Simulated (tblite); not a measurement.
Species: C₆H₁₄NP.
Structure used (GFN2-xTB), in Å, numbered top down from 1:
```xyz
22
C6H14NP angstrom
C     -2.2589   -1.3018    0.6960
N     -1.9347   -0.2143   -0.2004
C     -2.9512    0.8173   -0.1721
C     -0.6205    0.3241    0.0694
P      0.6964   -0.9415   -0.3259
C      2.0724    0.2446   -0.6162
C      3.4845   -0.2677   -0.6019
C      2.9869    0.5589    0.5358
H     -1.5048   -2.0823    0.5859
H     -2.2869   -0.9861    1.7509
H     -3.2307   -1.7119    0.4251
H     -3.0509    1.2893    0.8185
H     -3.9091    0.3764   -0.4456
H     -2.7054    1.5876   -0.9022
H     -0.4623    1.2039   -0.5637
H     -0.4972    0.6369    1.1253
H      0.3273   -1.0519   -1.6724
H      1.8495    1.0556   -1.3037
H      3.6418   -1.3223   -0.4315
H      4.1897    0.1721   -1.2913
H      3.3482    1.5713    0.6408
H      2.8054    0.0609    1.4775
```

Level: GFN2-xTB in tblite, geometry and Hessian alike; calculated harmonic values, unscaled, isolated species. This tight-binding method is rough: wavenumbers can miss measured ones by several per cent, in bad cases by 10 to 20. Modes of hydrogen on phosphorus can be 10 to 20 % off. One conformer, not necessarily the lowest.

Harmonic wavenumbers (cm⁻¹): 30.1, 40.2, 86.0, 118.7, 196.8, 226.5, 237.8, 278.8, 293.2, 369.5, 383.8, 442.0, 658.7, 718.0, 783.1, 795.6, 812.7, 855.8, 881.1, 951.9, 965.4, 997.0, 1035.9, 1041.5, 1057.9, 1067.7, 1070.1, 1078.4, 1086.1, 1118.7, 1152.0, 1166.7, 1217.0, 1240.4, 1266.3, 1288.0, 1327.3, 1409.5, 1421.5, 1434.7, 1446.2, 1478.3, 1479.5, 1483.7, 1492.2, 1495.2, 2261.5, 2755.3, 2841.9, 2851.4, 2918.5, 2985.6, 2990.1, 3008.1, 3012.4, 3015.8, 3076.6, 3081.0, 3083.6, 3099.5.

A = 4501, B = 744.6, C = 698.7 MHz; mass 131.086 u (most abundant isotopes); point group C1, symmetry number 1.

Question: What is the zero-point energy?

Answer: Half the sum of the wavenumbers: 41229 cm⁻¹ = 117.88 kcal/mol.

Question: Give the ideal-gas entropy at 273.15 K and 1 bar in the rigid-rotor, harmonic-oscillator model (classical rotation).

Answer: Translation 40.12, rotation 29.05, vibration 29.97: S = 99.1 cal/(mol K).

Question: And Cp and H(273.15 K) − H(0)?

Answer: Cp = 36.73 cal/(mol K), of which vibrations give 28.79 (their classical limit is 60 R = 119.2); H(273.15 K) − H(0) = 6.25 kcal/mol without the zero-point energy, 4.08 from vibrations.

Question: Blend soft modes into free rotors: weight 1/[1 + (100 cm⁻¹/ν̃)⁴] for the oscillator and the rest for a rotor with moment μB/(μ + B), μ = h/(8π²ν), B = 10⁻⁴⁴ kg m². What vibrational entropy results?

Answer: 26.42 cal/(mol K) in place of 29.97, which changes −T·S at 273.15 K by +0.97 kcal/mol.

Question: How do the functions run with temperature in this model?

Answer: 
```json
{"T (K)": "100", "S (cal/(mol K))": "72.4", "Cp (cal/(mol K))": "19.7", "H − H(0) (kcal/mol)": "1.40", "G − H(0) (kcal/mol)": "-5.84", "ln q(vib)": "2.59"}
{"T (K)": "200", "S (cal/(mol K))": "89.0", "Cp (cal/(mol K))": "29.1", "H − H(0) (kcal/mol)": "3.85", "G − H(0) (kcal/mol)": "-13.95", "ln q(vib)": "5.53"}
{"T (K)": "300", "S (cal/(mol K))": "102.7", "Cp (cal/(mol K))": "39.8", "H − H(0) (kcal/mol)": "7.27", "G − H(0) (kcal/mol)": "-23.54", "ln q(vib)": "8.31"}
{"T (K)": "500", "S (cal/(mol K))": "128.3", "Cp (cal/(mol K))": "61.5", "H − H(0) (kcal/mol)": "17.48", "G − H(0) (kcal/mol)": "-46.67", "ln q(vib)": "13.75"}
{"T (K)": "800", "S (cal/(mol K))": "162.4", "Cp (cal/(mol K))": "83.5", "H − H(0) (kcal/mol)": "39.51", "G − H(0) (kcal/mol)": "-90.43", "ln q(vib)": "21.78"}
{"T (K)": "1000", "S (cal/(mol K))": "182.1", "Cp (cal/(mol K))": "93.1", "H − H(0) (kcal/mol)": "57.22", "G − H(0) (kcal/mol)": "-124.92", "ln q(vib)": "26.87"}
```

q(vib) and H(0) count from the zero-point level.

Hindered rotation and anharmonicity are outside this model. Other conformers, if any are populated, would add a mixing term that is left out. The structure is chiral; the term R ln 2 for an equal mix with its mirror image is left out.

On one thread, Intel Xeon Platinum 8259CL at 2.50 GHz (x86_64), no GPU, on a shared host, this took 2.3 s wall. The figure is for the frequency step alone.
